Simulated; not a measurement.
Pulling on the Mg1–H2 bond in BrHMg (SMILES [MgH][Br]) (multiplicity 1 held, fragments rigid). Energies count from the point at 1.681 Å.
Geometry at that point (charge 0, multiplicity 1):
```xyz
3

Mg     0.0000     0.0000    -1.6767
H      0.0000     0.0000    -3.3577
Br     0.0000     0.0000     0.6708
```

Restricted levels (R-, RO-) in cc, def2 and unpolarised 6-31G sets keep to the state of the molecule at rest. Active spaces are followed from a long bond inwards. Curves can end on different states.

Correlated levels freeze the cores. Filled d and f shells under p-block atoms count as core.

Run with an electronic-structure code (Gaussian orbitals).

R-PBE/def2-TZVPPD gives 91.89 kcal/mol for the energy at R = 5.379 Å.

### Question
How do the other levels lie against it? Give each less PBE: R-r2SCAN/def2-TZVPPD, R-wB97X-V/def2-TZVPPD, R-MP2/def2-TZVPPD, R-CCSD(T)/def2-TZVPPD, SC-NEVPT2 on CASSCF(2,2)/def2-TZVPPD, FIC-MRCISD+Q on CASSCF(2,2)/def2-TZVPPD.

### Answer
R-r2SCAN/def2-TZVPPD 8.30; R-wB97X-V/def2-TZVPPD 35.54; R-MP2/def2-TZVPPD 7.66; R-CCSD(T)/def2-TZVPPD -26.71; SC-NEVPT2 on CASSCF(2,2)/def2-TZVPPD -25.86; FIC-MRCISD+Q on CASSCF(2,2)/def2-TZVPPD -21.58 kcal/mol. 3 of 6 lie above PBE; the widest gap is to R-wB97X-V/def2-TZVPPD. This far out on a bond-breaking curve, coupled cluster on a closed-shell reference ends too high or turns over, so the R-CCSD(T) value, here below both multireference ones, reflects a failure of the method and is not the bond's true energy.

Doubts at one or more of the structures used: a restricted determinant that unrestricted orbitals would lower (R-PBE/def2-TZVPPD, R-r2SCAN/def2-TZVPPD, R-wB97X-V/def2-TZVPPD, R-MP2/def2-TZVPPD, R-CCSD(T)/def2-TZVPPD); other coupled-cluster roots lie near (R-CCSD(T)/def2-TZVPPD); T1 above 0.05 (R-CCSD(T)/def2-TZVPPD).

The program is a code for electronic structure.
